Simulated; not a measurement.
`OC(F)[SiH2]S` + `C=C(Cl)[SeH]` → `C=C(Cl)[SiH2]S` + `OC(F)[SeH]`  (redistribution)

Gas-phase electronic energies from the program, PBE0-D4/def2-TZVP geometries. CBS: MP2 limit from def2 TZ/QZ plus the TZ coupled-cluster correction, frozen cores. DFT in def2-TZVPP. For Se outer-core shells are correlated without core-valence functions, which leaves a few kJ/mol of doubt a bond. Scalar relativity is left out up to krypton. Each species was taken in one conformer, which may not be the lowest.

| species | r2SCAN energy (Eh) |
| --- | --- |
| `OC(F)[SiH2]S` | -903.85011 |
| `C=C(Cl)[SeH]` | -2939.69204 |
| `C=C(Cl)[SiH2]S` | -1227.04665 |
| `OC(F)[SeH]` | -2616.50596 |

(1) Work out ΔE.

Largest T1 diagnostic among the species: 0.012.

## Answers

(1) ΔE = (-1227.04665) + (-2616.50596) − (-903.85011) − (-2939.69204) = -0.01046 Eh = -6.6 kcal/mol. CCSD(T)/CBS gives -6.7 kcal/mol.

From PBE to PBE0 (25 % exact exchange), in def2-TZVPP and without D4, ΔE moves by −0.9 kcal/mol. In def2-TZVPP, CCSD(T) changes the Hartree–Fock value by +2.7 kcal/mol (the triples alone add +0.3 kcal/mol) and MP2 changes it by +3.0 kcal/mol.

Wall-clock times of runs on species here (7 to 10 atoms): PBE0-D4/def2-TZVPP single point (4 runs), 2.5 to 12 s each; PBE0-D4/def2-TZVP vibrational analysis (3 runs), 2.5 to 5.5 min each. They ran on 2 to 4 threads of various AMD EPYC and Arm Neoverse processors. The hosts were shared, and the program was a development build.
